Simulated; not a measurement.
`FBN[SiH3]` + `N=CO` → `O/C=N/BF` + `N[SiH3]`  (ligand exchange at a B–N bond)

Program: an electronic-structure code. Geometries: PBE0-D4/def2-TZVP. ΔE: electronic, gas phase. CCSD(T)/CBS is the MP2 limit (def2-TZVPP, def2-QZVPP) plus CCSD(T) − MP2 in def2-TZVPP, frozen cores. This one scheme is used for every species. Functionals use def2-TZVPP. HSE06 is defined as in plane-wave codes. Each species was taken in one conformer, which may not be the lowest.

```json
{"level": "revPBE-D4", "ΔE (kJ/mol)": "35.9", "difference from CCSD(T)/CBS": "-10.0"}
{"level": "r2SCANh-D4", "ΔE (kJ/mol)": "38.8", "difference from CCSD(T)/CBS": "-7.1"}
{"level": "r2SCAN0-D4", "ΔE (kJ/mol)": "39.9", "difference from CCSD(T)/CBS": "-6.0"}
{"level": "HSE06-D4", "ΔE (kJ/mol)": "37.7", "difference from CCSD(T)/CBS": "-8.2"}
{"level": "CAM-B3LYP-D4", "ΔE (kJ/mol)": "38.6", "difference from CCSD(T)/CBS": "-7.3"}
{"level": "ωB97X-V", "ΔE (kJ/mol)": "42.4", "difference from CCSD(T)/CBS": "-3.5"}
{"level": "r2SCANh", "ΔE (kJ/mol)": "38.5", "difference from CCSD(T)/CBS": "-7.4"}
{"level": "r2SCAN0", "ΔE (kJ/mol)": "39.6", "difference from CCSD(T)/CBS": "-6.3"}
{"level": "LC-ωPBE", "ΔE (kJ/mol)": "39.1", "difference from CCSD(T)/CBS": "-6.8"}
{"level": "CCSD(T)/def2-SVP", "ΔE (kJ/mol)": "47.7", "difference from CCSD(T)/CBS": "1.8"}
{"level": "CCSD(T)/CBS", "ΔE (kJ/mol)": "45.9", "difference from CCSD(T)/CBS": "0"}
```

Largest T1 diagnostic among the species: 0.015.

From PBE to PBE0 (25 % exact exchange), in def2-TZVPP and without D4, ΔE moves by +3.7 kJ/mol. Leaving LDA and LC-ωPBE aside and taking each functional with its dispersion term where it has one, the values, not all of them listed here, spread over 8.0 kJ/mol, from PBE-D4 to ωB97X-V.

CCSD(T)/CBS has its own doubt, a few kJ/mol and more with outer-core shells, so smaller differences from it don't rank the levels.

Wall times of runs on species here (6 to 9 atoms): revPBE-D4/def2-TZVPP single point (4 runs), 0.55 to 1.6 s each; PBE0-D4/def2-TZVPP single point (4 runs), 0.6 to 1.9 s each; B3LYP-D4/def2-TZVPP single point (4 runs), 0.85 to 2.9 s each; r2SCAN0-D4/def2-TZVPP single point (4 runs), 1.2 to 3.8 s each; PBE0-D4/def2-TZVP relaxation (4 runs), 4 to 30 s each; CCSD(T)/def2-QZVPP single point (2 runs), 49 s to 9.2 min each. They ran on 2 to 4 threads of Arm Neoverse V2 or Intel Xeon 6975P-C. The hosts were shared with other jobs. The program was a development build.
